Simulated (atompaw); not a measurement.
## Cutoff test, Fe (Z = 26), PAW (atompaw)

```json
{
  "Element": "iron (Fe)",
  "Generator": "atompaw 4.2.0.5",
  "Type": "PAW",
  "Functional": "PBE",
  "Relativity": "scalar-relativistic",
  "Frozen core": "[Ne]",
  "Valence charge": "16",
  "Reference configuration": "3s2 3p6 3d7 4s1 4p0",
  "Partial waves": "3s (bound); 4s (bound); 3p (bound); 4p (bound, empty); 3d (bound); 3d channel at 3.9 Ry",
  "Local potential": "vpsmatchnc scheme with l = 3 at -0.5 Ry, radius 1.35 bohr",
  "Core correction": "smooth core density matched at 1.55 bohr",
  "Augmentation charge": "gaussian compensation charge, radius 1.65 bohr; PAW radius 1.65 bohr; waves and projectors: bloechl"
}
```

The pseudo-atom Hamiltonian at the reference potential is diagonalised in spherical Bessel functions j_l(qr) that vanish at 20 bohr, with q² up to the cutoff. All-electron valence levels (Ry): 3s -6.5767, 4s -0.3128, 3p -4.0898, 4p -0.0638, 3d -0.2804.

Problem. How do the lowest levels (Ry) of each channel move with the cutoff, and are there ghosts?

Solution.

```csv
cutoff (Ry),s #1,s #2,p #1,p #2,d #1,d #2,f #1,f #2,Σ f·Δε (mRy)
8,-0.6239,-0.0230,-0.6593,0.0057,0.0562,0.1394,0.1088,0.2331,35134.6
18,-2.3548,-0.2253,-1.5564,-0.0188,0.0549,0.1322,0.1088,0.2331,26078.6
30,-4.6905,-0.2868,-2.7709,-0.0424,0.0483,0.1009,0.1088,0.2331,14012.6
50,-6.1732,-0.3067,-3.7242,-0.0576,-0.1370,0.0604,0.1088,0.2331,4010.6
70,-6.4756,-0.3114,-3.9916,-0.0620,-0.2362,0.0593,0.1088,0.2331,1102.5
110,-6.5694,-0.3127,-4.0837,-0.0636,-0.2768,0.0591,0.1088,0.2331,76.6
160,-6.5764,-0.3128,-4.0896,-0.0637,-0.2802,0.0590,0.1088,0.2331,3.4
260,-6.5767,-0.3128,-4.0898,-0.0637,-0.2804,0.0590,0.1088,0.2331,0.0
400,-6.5767,-0.3128,-4.0898,-0.0637,-0.2804,0.0590,0.1088,0.2331,0.0
```

Result: no extra level below or beside the all-electron valence levels (s, p, d, f tested); 10 mRy is reached at 160 Ry and 1 mRy at 200 Ry.

The atompaw run behind this took 15 s (wall time) on one thread (processor not recorded).
